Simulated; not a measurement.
Reactions of FH5N2Si, SMILES `N[SiH](N)F`.

Program: an electronic-structure code. Geometries: PBE0-D4/def2-TZVP. ΔE: electronic, gas phase. CCSD(T)/CBS adds triple-zeta CCSD(T) − MP2 to the extrapolated MP2 energy (def2 sets, frozen cores). This one scheme is used for every species, atoms too. Functionals use def2-TZVPP. No spin–orbit coupling; open shells (•) take unrestricted orbitals. Spin–orbit coupling would lower the free atoms: a little for Cl. Elements past krypton have def2 core potentials. Bonds to Sb are less sure, by a few kJ/mol each and by 10 to 20 or more in all where they break to atoms, as the def2 sets lack core-valence functions. Each species was taken in one conformer, which may not be the lowest.

```
                                                reaction  ωB97M-V (kJ/mol)  CCSD(T)/CBS(def2) (kJ/mol)
             `N[SiH](N)F` + `OCF` → `N[SiH](F)OCF` + NH₃               -37                         -38
                `N[SiH](N)F` + HCl → `N[SiH](N)Cl` + H–F                48                          46
                 `N[SiH](N)F` + Cl• → `N[Si](N)F`• + HCl               -18                         -20
             `N[SiH](N)F` + `[OH]`• → `N[Si](N)F`• + H₂O               -88                         -99
        `N[SiH](N)F` + `[CH3]`• → `[NH][SiH](N)F`• + CH₄                35                          42
`N[SiH](N)F` + `[OH][SbH2]` → `N[SiH](F)[O][SbH2]` + NH₃               -61                         -63
                 `N[SiH](N)F` + PH₃ → `N[SiH](F)P` + NH₃                54                          52
          `N[SiH](N)F` + `[SiH3]`• → `N[Si](N)F`• + SiH₄                24                          23
                   `N[SiH](N)F` + H• → `N[Si](N)F`• + H₂               -24                         -31
         `N[SiH](N)F` + `BC=C` → `B/C=C\[SiH](N)F` + NH₃                78                          77
```

Largest T1 diagnostic: 0.015, for `[SiH3]`•.

Wall times of runs on species here (2 to 13 atoms): PBE0-D4/def2-TZVPP single point (22 runs), 0.05 to 8.5 s each; wB97M-V/def2-TZVPP single point (22 runs), 0.15 to 27 s each; PBE0-D4/def2-TZVP relaxation (22 runs), 0.15 s to 1.8 min each; PBE0-D4/def2-TZVP vibrational analysis (20 runs), 0.15 s to 3.8 min each. They ran on 2 to 4 threads of various AMD EPYC and Arm Neoverse processors (where recorded). Some hosts were shared with other jobs. The program was a development build.
